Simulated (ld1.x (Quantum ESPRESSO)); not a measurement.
## Transferability test, TM potential for thorium (Th)

Th (Z = 90), norm-conserving Troullier–Martins (Kleinman–Bylander form), made with ld1.x (Quantum ESPRESSO) 7.5 (PBE, fully relativistic). Core [Xe] 4f14 5d10 6s2, reference 5f0 6p6 6d2 7s1.5 7p0.5. Waves: 7s (bound): rc 3.45 bohr; 6p (bound): rc 2.15 bohr; 6d (bound): rc 2.75 bohr; 5f (bound, empty): rc 1.80 bohr. Local part: all-electron potential smoothed inside 3.35 bohr (lloc = -2). Core correction: none.

Open shells are filled in proportion to 2j + 1 (rel_dist='average').

Occupied shells without a wave of their own: 7p. They enter only through the test configuration that unscreens the potential.

Energies are relative to the spin-unpolarised reference configuration 5f0 6p6 6d2 7s1.5 7p0.5; without spin polarisation the order of configurations can differ from experiment. Not all tests gave a result: 1 of 7 tests not solved or not reliable. Left out of the table: 5f0 6p6 6d3 7s1 7p0 (pseudo-atom not self-consistent, printed error +37 meV). The frozen-core shift is the all-electron ΔE with the core orbitals held at their reference shape minus the fully relaxed ΔE.

```csv
valence configuration,charge,ΔE all-electron (eV),error AE − PS (meV),frozen-core shift (meV)
5f0 6p6 6d2 7s2 7p0,0,-1.573,+52,+0.1
5f0 6p6 6d2 7s1 7p0,+1,5.317,+94,0.0
5f0 6p6 6d2 7s0 7p0,+2,17.493,+138,+1.3
5f0 6p6 6d2 7s0 7p1,+1,9.238,-100,+0.4
```

Question: What are ΔE and the potential's error for 5f0 6p5 6d2 7s2 7p0?

Answer: ΔE = 26.670 eV all-electron; the error (AE − PS) is +122 meV.

Question: What are ΔE and the potential's error for 5f0 6p6 6d0 7s0 7p0?

Answer: ΔE = 63.334 eV all-electron; the error (AE − PS) is +412 meV.

Levels in the configuration 5f0 6p6 6d2 7s2 7p0:

```
   level  all-electron (eV)  pseudo (eV)
6p j=1/2            -29.137      -29.119
6p j=3/2            -21.309      -21.284
6d j=3/2             -3.397       -3.359
6d j=5/2             -2.878       -2.840
7s j=1/2             -4.419       -4.381
```

The 7p level has no wave, so the channel is fitted at the deeper level alone: the likely source of the large errors.

The calculation behind this needed 5.7 s of wall time on one thread (processor not recorded).
